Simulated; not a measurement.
Reaction (formal exchange of groups at the Se–Zn bond): `[CH3][Zn][Se]C` + `C=NC` → `C/N=C\[Se]C` + `[CH3][ZnH]`

Computed with an electronic-structure code on PBE0-D4/def2-TZVP structures; ΔE is electronic, products minus reactants. CCSD(T)/CBS adds triple-zeta CCSD(T) − MP2 to the extrapolated MP2 energy (def2 sets, frozen cores). Functionals use def2-TZVPP. For Se outer-core shells are correlated without core-valence functions, which leaves a few kJ/mol of doubt a bond. Scalar relativity is left out up to krypton. Each species was taken in one conformer, which may not be the lowest.

| species | ωB97M-V energy (Eh) |
| --- | --- |
| `[CH3][Zn][Se]C` | -4260.54876 |
| `C=NC` | -133.92391 |
| `C/N=C\[Se]C` | -2574.65671 |
| `[CH3][ZnH]` | -1819.77149 |

Task: Work out ΔE.

Result: ΔE = (-2574.65671) + (-1819.77149) − (-4260.54876) − (-133.92391) = 0.04447 Eh = +1.21 eV. CCSD(T)/CBS gives +1.28 eV.

Largest T1 diagnostic among the species: 0.014.

The D4 term adds −0.08 eV with B3LYP and −0.04 eV with PBE0; it sums over pairs of atoms, weighted by their polarisabilities, and B3LYP, whose exchange is more repulsive, gets the larger term. In def2-TZVPP, CCSD(T) changes the Hartree–Fock value by −0.38 eV (the triples alone add −0.07 eV) and MP2 changes it by −0.41 eV.

B3LYP here is the variant with VWN-RPA as its local correlation; programs differ in this.

Wall-clock times of runs on species here (6 to 12 atoms): PBE0-D4/def2-TZVPP single point (4 runs), 1 to 2.5 s each; CCSD(T)/def2-TZVPP single point (2 runs), 21 s to 1.7 min each. They ran on 2 to 4 threads of various AMD EPYC, Arm Neoverse and Intel Xeon processors (where recorded). Some hosts were shared, and the program was a development build.
